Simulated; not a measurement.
Results of a calculation; reference values are marked as such.
All-electron atom: Au V in [Xe] 4f14 5d7. Code: a radial shooting solver on a logarithmic mesh with Libxc functionals. Model: Dirac Kohn-Sham, HCTH/407, spin-unpolarised, spherical densities, point nucleus; open shells are shared between the two j in proportion to 2j + 1.

Unscreened Slater integrals over Kohn-Sham orbitals (eV). Large and small components are both included. Empty in this configuration: 6s1/2.

integral,value
"F0(5d5/2,5d5/2)",17.675
"F2(5d5/2,5d5/2)",9.3282
"F4(5d5/2,5d5/2)",6.2433
"F0(5d5/2,5d3/2)",17.917
"F2(5d5/2,5d3/2)",9.4474
"G2(5d5/2,5d3/2)",9.4349
"G4(5d5/2,5d3/2)",6.3163
"F0(5d5/2,5p3/2)",19.667
"F2(5d5/2,5p3/2)",10.018
"G1(5d5/2,5p3/2)",12.262
"G3(5d5/2,5p3/2)",7.6392
"F0(5d5/2,5p1/2)",20.214
"G3(5d5/2,5p1/2)",7.0421
"F0(5d5/2,6s1/2)",13.104
"G2(5d5/2,6s1/2)",3.0757
"F0(5d3/2,5d3/2)",18.171
"F2(5d3/2,5d3/2)",9.5863
"F0(5d3/2,5p3/2)",20.022
"F2(5d3/2,5p3/2)",10.308
"G1(5d3/2,5p3/2)",12.793
"G3(5d3/2,5p3/2)",7.9698
"F0(5d3/2,5p1/2)",20.609
"G1(5d3/2,5p1/2)",11.951
"F0(5d3/2,6s1/2)",13.182
"G2(5d3/2,6s1/2)",2.8616
"F0(5p3/2,5p3/2)",22.694
"F2(5p3/2,5p3/2)",12.268
"F0(5p3/2,5p1/2)",23.628
"G2(5p3/2,5p1/2)",12.429
"F0(5p3/2,6s1/2)",13.719
"G1(5p3/2,6s1/2)",1.2980
"F0(5p1/2,5p1/2)",24.741
"F0(5p1/2,6s1/2)",13.885
"G1(5p1/2,6s1/2)",1.0466
"F0(6s1/2,6s1/2)",11.300

Run time: the calculation behind this took 0.1 s on one thread (processor not recorded).
